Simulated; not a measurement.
Born–Oppenheimer molecular dynamics of AsBF2H4 (8 atoms, charge 0, multiplicity 1). It starts at the highest image of a converged band, a first-order saddle point between two minima.

All numbers below come from RKS B3LYP/def2-SVP.

| Property | Result |
| --- | --- |
| ensemble | NVE (velocity Verlet) |
| time step | 0.5 fs |
| steps asked | 200 |
| starting velocities drawn for | 300 K |
| seed | 11642 |

First frame:

```xyz
8
Properties=species:S:1:pos:R:3
B -0.758 -0.427 -0.396
H 0.237 -1.146 -0.992
F -1.451 -1.269 0.399
F -1.397 0.265 -1.362
H 0.549 -0.388 -0.322
As 0.248 1.097 0.963
H 1.258 0.207 1.690
H 1.312 1.662 0.018
```

(1) What does the run give?

(2) What happens to the structure?

(3) How do temperature and energy run in time?

Results:

(1) The run went to its last step.

```yaml
steps_done: 200
time_covered: 100 fs
mean_temperature_over_the_second_half: 2138 K
spread_of_the_potential_energy_over_the_second_half: 11.4 meV per atom
mean_potential_energy_of_the_second_half_above_the_start: -178.2 meV per atom
```

The conserved energy stayed within 0.19 meV per atom of its start (net change -0.072 meV per atom), so the integration is sound. The system heated up, since it started high on the potential surface and ran downhill. A run of 0.1 ps of so small a system gives no equilibrium averages. The orbitals stay closed-shell, which can raise the energy where a bond breaks towards radicals; this wasn't checked here.

(2) The step under study would form B1–As6, H2–H5 and break B1–H2, H5–As6. These pairs go: B1–As6 2.28 → 4.19 Å, H2–H5 1.06 → 5.97 Å, B1–H2 1.36 → 1.26 Å, H5–As6 1.99 → 1.59 Å. In the last frame they stand as before the step (other bonds may differ from the relaxed reactants and products). Also parted: B1–H5 1.31 → 5.56 Å. It ends as AsH3 + BF2H. Pairs count as bonded within 1.25 times the sum of covalent radii (0.12 Å more for H–H). The details hang on the random start.

(3) 
```
time (fs)  T (K)  potential energy less start (eV)  conserved less start (meV/atom)
      0.0    300                             0.000                             0.00
      8.0    279                             0.017                             0.04
     16.0    874                            -0.446                            -0.06
     24.0   1535                            -0.958                             0.03
     32.0   1736                            -1.113                             0.09
     40.0   1906                            -1.246                             0.03
     48.0   2048                            -1.355                             0.09
     56.0   1973                            -1.297                             0.09
     64.0   1956                            -1.283                             0.14
     72.0   2090                            -1.388                             0.03
     80.0   2087                            -1.384                             0.14
     88.0   1897                            -1.238                             0.11
     96.0   2059                            -1.363                             0.12
```

The run took 6.7 min on 2 threads of Arm Neoverse V1, on a shared host, peak memory 0.2 GiB.
